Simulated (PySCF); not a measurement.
Isomers of C6H7F3OS.

All values: PBE0/pcSseg-1 (PySCF) at GFN2-xTB geometries, gas phase, one conformer each.

Question: Rank by HOMO–LUMO gap, lowest first.
A. `[O:1]=[C:2]1[CH2:3][CH2:4][S:5][C@H:6]([C:7]([F:8])([F:9])[F:10])[CH2:11]1` with O1–C2–C3–C4 -121°, C2–C3–C4–S5 -62°, C3–C4–S5–C6 54°, C4–S5–C6–C7 74°
B. `[O:1]=[S@@:2]1[CH2:3][CH2:4][C@@H:5]([C:6]([F:7])=[C:8]([F:9])[F:10])[CH2:11]1` with C4–C5–C6–F7 59°, O1–S2–C3–C4 -118°, S2–C3–C4–C5 37°, C3–C4–C5–C6 -172°, C4–C5–C11–S2 43°
C. `[O:1]=[C:2]1[CH2:3][CH2:4][S:5][CH2:6][C@@H:7]1[C:8]([F:9])([F:10])[F:11]` with O1–C2–C3–C4 -116°, C2–C3–C4–S5 -64°, C3–C4–S5–C6 59°, C4–S5–C6–C7 -59°
D. `[CH2:1]=[CH:2]/[C:3](=[CH:4]/[S@:5]([CH3:6])=[O:7])[C:8]([F:9])([F:10])[F:11]` with C1–C2–C3–C4 -177°, C3–C4–S5–C6 -87°

Answer: D (4.89 eV), C (5.98 eV), A (6.35 eV), B (6.80 eV).

Question: Rank by HOMO energy, highest first.
A. `[O:1]=[C:2]1[CH2:3][CH2:4][S:5][C@H:6]([C:7]([F:8])([F:9])[F:10])[CH2:11]1` with O1–C2–C3–C4 -121°, C2–C3–C4–S5 -62°, C3–C4–S5–C6 54°, C4–S5–C6–C7 74°
B. `[O:1]=[C:2]1[CH2:3][CH2:4][S:5][CH2:6][C@@H:7]1[C:8]([F:9])([F:10])[F:11]` with O1–C2–C3–C4 -116°, C2–C3–C4–S5 -64°, C3–C4–S5–C6 59°, C4–S5–C6–C7 -59°
C. `[O:1]=[S@@:2]1[CH2:3][CH2:4][C@@H:5]([C:6]([F:7])=[C:8]([F:9])[F:10])[CH2:11]1` with C4–C5–C6–F7 59°, O1–S2–C3–C4 -118°, S2–C3–C4–C5 37°, C3–C4–C5–C6 -172°, C4–C5–C11–S2 43°
D. `[CH2:1]=[CH:2]/[C:3](=[CH:4]/[S@:5]([CH3:6])=[O:7])[C:8]([F:9])([F:10])[F:11]` with C1–C2–C3–C4 -177°, C3–C4–S5–C6 -87°

Answer: C (-6.71 eV), D (-6.92 eV), B (-7.13 eV), A (-7.26 eV).

All values together:

| SMILES | μ (D) | HOMO (eV) | LUMO (eV) | lowest IAO charge (e) | highest IAO charge (e) | lowest Hirshfeld charge (e) | highest Hirshfeld charge (e) |
| --- | --- | --- | --- | --- | --- | --- | --- |
| O=C1CCS[C@H](C(F)(F)F)C1 | 3.05 | -7.26 | -0.90 | -0.388 (O) | +0.798 (C) | -0.226 (O) | +0.254 (C) |
| C=C/C(=C/[S@](C)=O)C(F)(F)F | 3.17 | -6.92 | -2.03 | -0.905 (O) | +1.145 (S) | -0.365 (O) | +0.341 (S) |
| O=[S@@]1CC[C@@H](C(F)=C(F)F)C1 | 2.84 | -6.71 | 0.09 | -0.905 (O) | +1.068 (S) | -0.373 (O) | +0.333 (S) |
| O=C1CCSC[C@@H]1C(F)(F)F | 3.31 | -7.13 | -1.15 | -0.378 (O) | +0.812 (C) | -0.217 (O) | +0.259 (C) |

Conformers: `[O:1]=[C:2]1[CH2:3][CH2:4][S:5][C@H:6]([C:7]([F:8])([F:9])[F:10])[CH2:11]1` with O1–C2–C3–C4 -121°, C2–C3–C4–S5 -62°, C3–C4–S5–C6 54°, C4–S5–C6–C7 74°; `[CH2:1]=[CH:2]/[C:3](=[CH:4]/[S@:5]([CH3:6])=[O:7])[C:8]([F:9])([F:10])[F:11]` with C1–C2–C3–C4 -177°, C3–C4–S5–C6 -87°; `[O:1]=[S@@:2]1[CH2:3][CH2:4][C@@H:5]([C:6]([F:7])=[C:8]([F:9])[F:10])[CH2:11]1` with C4–C5–C6–F7 59°, O1–S2–C3–C4 -118°, S2–C3–C4–C5 37°, C3–C4–C5–C6 -172°, C4–C5–C11–S2 43°; `[O:1]=[C:2]1[CH2:3][CH2:4][S:5][CH2:6][C@@H:7]1[C:8]([F:9])([F:10])[F:11]` with O1–C2–C3–C4 -116°, C2–C3–C4–S5 -64°, C3–C4–S5–C6 59°, C4–S5–C6–C7 -59°.

Run times: 4 timed runs behind this (PBE0/pcSseg-1 NMR shielding; inputs of 18 atoms) took 46 to 82 s of wall time each, on one thread of Arm Neoverse N1 or Arm Neoverse V1 (where recorded). Some hosts were shared, so the times are rough.
